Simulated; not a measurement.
Consider the formal exchange of groups at the Sn–B bond: `C[B](F)[SnH3]` + ethanol → `OC[CH2][SnH3]` + `CBF`.

Computed with an electronic-structure code on PBE0-D4/def2-TZVP structures; ΔE is electronic, products minus reactants. CCSD(T)/CBS adds triple-zeta CCSD(T) − MP2 to the extrapolated MP2 energy (def2 sets, frozen cores). This one scheme is used for every species. DFT in def2-TZVPP. B3LYP here is the variant with VWN-RPA as its local correlation; programs differ in this. Elements past krypton have def2 core potentials. For Sn outer-core shells are correlated without core-valence functions, which leaves a few kJ/mol of doubt a bond. One conformer a species, not always the lowest.

```json
{"level": "PBE-D4", "ΔE (kJ/mol)": "18.1", "difference from CCSD(T)/CBS": "11.5"}
{"level": "r2SCAN-D4", "ΔE (kJ/mol)": "14.5", "difference from CCSD(T)/CBS": "7.9"}
{"level": "PBE0-D4", "ΔE (kJ/mol)": "15.5", "difference from CCSD(T)/CBS": "8.9"}
{"level": "B3LYP-D4", "ΔE (kJ/mol)": "12.2", "difference from CCSD(T)/CBS": "5.6"}
{"level": "ωB97X-V", "ΔE (kJ/mol)": "10.1", "difference from CCSD(T)/CBS": "3.5"}
{"level": "ωB97M-V", "ΔE (kJ/mol)": "9.8", "difference from CCSD(T)/CBS": "3.2"}
{"level": "B2PLYP", "ΔE (kJ/mol)": "9.1", "difference from CCSD(T)/CBS": "2.5"}
{"level": "PBE", "ΔE (kJ/mol)": "19.1", "difference from CCSD(T)/CBS": "12.5"}
{"level": "r2SCAN", "ΔE (kJ/mol)": "14.8", "difference from CCSD(T)/CBS": "8.2"}
{"level": "PBE0", "ΔE (kJ/mol)": "16.3", "difference from CCSD(T)/CBS": "9.7"}
{"level": "B3LYP", "ΔE (kJ/mol)": "13.9", "difference from CCSD(T)/CBS": "7.3"}
{"level": "HF/def2-TZVPP", "ΔE (kJ/mol)": "6.9", "difference from CCSD(T)/CBS": "0.3"}
{"level": "MP2/def2-TZVPP", "ΔE (kJ/mol)": "1.3", "difference from CCSD(T)/CBS": "-5.3"}
{"level": "SCS-MP2/def2-TZVPP", "ΔE (kJ/mol)": "1.6", "difference from CCSD(T)/CBS": "-5.0"}
{"level": "CCSD/def2-TZVPP", "ΔE (kJ/mol)": "7.0", "difference from CCSD(T)/CBS": "0.4"}
{"level": "CCSD(T)/def2-TZVPP", "ΔE (kJ/mol)": "6.7", "difference from CCSD(T)/CBS": "0.1"}
{"level": "HF/def2-QZVPP", "ΔE (kJ/mol)": "6.2", "difference from CCSD(T)/CBS": "-0.4"}
{"level": "MP2/def2-QZVPP", "ΔE (kJ/mol)": "1.0", "difference from CCSD(T)/CBS": "-5.6"}
{"level": "SCS-MP2/def2-QZVPP", "ΔE (kJ/mol)": "1.4", "difference from CCSD(T)/CBS": "-5.2"}
{"level": "HF/CBS(def2)", "ΔE (kJ/mol)": "6.1", "difference from CCSD(T)/CBS": "-0.5"}
{"level": "MP2/CBS(def2)", "ΔE (kJ/mol)": "1.2", "difference from CCSD(T)/CBS": "-5.4"}
{"level": "CCSD/CBS(def2)", "ΔE (kJ/mol)": "6.9", "difference from CCSD(T)/CBS": "0.3"}
{"level": "CCSD(T)/CBS", "ΔE (kJ/mol)": "6.6", "difference from CCSD(T)/CBS": "0"}
```

Largest T1 diagnostic among the species: 0.014.

CCSD(T)/CBS has its own doubt, a few kJ/mol and more with outer-core shells, so smaller differences from it don't rank the levels.

Wall times of runs on species here (7 to 12 atoms): PBE0-D4/def2-TZVPP single point (4 runs), 1.7 to 2.3 s each on 2 to 4 threads; B3LYP-D4/def2-TZVPP single point (4 runs), 2.1 to 3.6 s each on 2 to 4 threads; B97M-V/def2-TZVPP single point (2 runs), 4.8 to 5.5 s each on 2 threads; CCSD(T)/def2-QZVPP single point, 14 s on one NVIDIA H100 GPU, with 2 threads; PBE0-D4/def2-TZVP relaxation (4 runs), 14 to 19 s each on 2 to 4 threads; CCSD(T)/def2-TZVPP single point (4 runs), 12 s to 2.9 min each on 2 to 4 threads. They ran on AMD EPYC 7R13 or Arm Neoverse V2 (where recorded). Some hosts and some GPUs were shared with other jobs. The program was a development build.
